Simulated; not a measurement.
`[AlH2][CH]1O[SiH2]1` → `[SiH3][Al]1[CH2][O]1`  (isomerisation)

Gas-phase electronic energies from the program, PBE0-D4/def2-TZVP geometries. CCSD(T)/CBS adds triple-zeta CCSD(T) − MP2 to the extrapolated MP2 energy (def2 sets, frozen cores). DFT in def2-TZVPP. HSE06 is defined as in plane-wave codes.

| level | ΔE (eV) |
| --- | --- |
| LDA (SPW92) | -0.37 |
| BLYP-D4 | -0.27 |
| HSE06-D4 | -0.31 |
| revPBE | -0.40 |
| HSE06 | -0.34 |
| LC-ωPBE | -0.26 |
| HF/def2-QZVPP | -0.10 |
| CCSD/CBS(def2) | -0.21 |

Problem. What does CCSD(T)/CBS give? (An estimate is asked.)

Solution. The program gave: -0.22 eV. The listed levels differ from it by -0.15, -0.05, -0.09, -0.18, -0.12, -0.04, 0.12, 0.01 eV.

Problem. What do rigid-rotor, harmonic-oscillator terms from PBE0-D4/def2-TZVP frequencies (298.15 K, 1 bar) make of the CCSD(T)/CBS value? (Estimate.)

Solution. The calculation gave: ΔZPE = +0.12 eV, ΔH = -0.09 eV, ΔS = 21 J/(mol·K), ΔG = -0.15 eV. Modes under 50 cm⁻¹ make the entropy rough.

Largest T1 diagnostic among the species: 0.017.

Leaving LDA and LC-ωPBE aside and taking each functional with its dispersion term where it has one, the values, not all of them listed here, spread over 0.33 eV, from PBE-D4 to B97M-V. At CCSD(T), def2-SVP lies −0.16 eV from the extrapolated value and def2-TZVPP −0.02 eV.

CCSD(T)/CBS has its own doubt, a few kJ/mol and more with outer-core shells, so smaller differences from it don't rank the levels.

Wall-clock times of runs on species here (9 atoms): BLYP-D4/def2-TZVPP single point (2 runs), 2.6 to 2.8 s each; LC-wPBE/def2-TZVPP single point (2 runs), 3.3 to 3.6 s each; MP2/def2-QZVPP single point (2 runs), 21 to 23 s each; PBE0-D4/def2-TZVP vibrational analysis (2 runs), 2.3 to 2.5 min each. They ran on 2 threads of Arm Neoverse V1. The hosts were shared, and the program was a development build.
